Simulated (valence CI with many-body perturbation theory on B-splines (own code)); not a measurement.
## E1 line list for Bh⁴⁴⁺

Method: relativistic CI+MBPT: three valence electrons over a frozen Dirac-Fock core [Kr] 4d10 4f14, radial functions for each j: 11 s, 11 p, 10 d, 8 f, 5 g, 2 h, with the one-electron correlation potential Σ1 (screened to all orders), the two-electron term Σ2, the three-electron term Σ3, Breit, model QED; selected single and double excitations, second order for the rest, scaled by the run's own slope (own B-spline code, finite nucleus).

The last digits are not significant, and no measured levels were compared; by estimate large intervals hold to a few tenths of a per cent, small ones and those within an open d or f shell to about a per cent. The list stops below the first excitations out of the core. The start configuration was taken from a lighter ion of the sequence.

Lines 1 to 9 of 9 in falling wavelength, among levels below 336.80 eV, chosen from the strongest by gf and those to the six lowest levels. Wavelengths and rates use the calculated energies. Electric multipoles are in the length gauge, E1 and E2 with the static RPA response of the core. Weak lines are less certain than strong ones. Lines between different terms over intervals too small for the method are left out, as are lines whose strength nearly cancels. The highest levels of a list are the least certain.

Levels are named by their leading jj configuration (3d3/2^4 stands for four electrons in 3d with j = 3/2), which in mixed levels can hold well under half, so a name can repeat and another be missing. Letters in brackets count levels of one name in rising energy.

```
λ vac (nm)                       Upper               Lower   A (s⁻¹)  log gf  Branch %
     13.80  (5s 5p1/2 5p3/2) J=3/2 [a]  (5s^2 5p3/2) J=3/2  4.40e+09   -1.30      13.2
     12.77      (5s 5p1/2 5p3/2) J=5/2  (5s^2 5p3/2) J=3/2  2.48e+10   -0.44     100.0
     12.48          (5s^2 5p3/2) J=3/2  (5s 5p1/2^2) J=1/2  9.01e+07   -3.07      64.5
     12.24          (5s 5p1/2^2) J=1/2  (5s^2 5p1/2) J=1/2  5.66e+10   -0.60     100.0
     11.72  (5s 5p1/2 5p3/2) J=3/2 [b]  (5s^2 5p3/2) J=3/2  3.52e+10   -0.54       1.9
     11.65      (5s 5p1/2 5p3/2) J=1/2  (5s^2 5p3/2) J=3/2  4.06e+10   -0.78       1.5
     4.268  (5s 5p1/2 5p3/2) J=3/2 [a]  (5s^2 5p1/2) J=1/2  2.89e+10   -1.50      86.7
     4.046  (5s 5p1/2 5p3/2) J=3/2 [b]  (5s^2 5p1/2) J=1/2  1.82e+12    0.25      98.1
     4.037      (5s 5p1/2 5p3/2) J=1/2  (5s^2 5p1/2) J=1/2  2.73e+12    0.13      98.5
```

Run time: a run of the calculation behind this took 88 s of wall time on one thread of Arm Neoverse V2. The host was shared, so the time is rough.
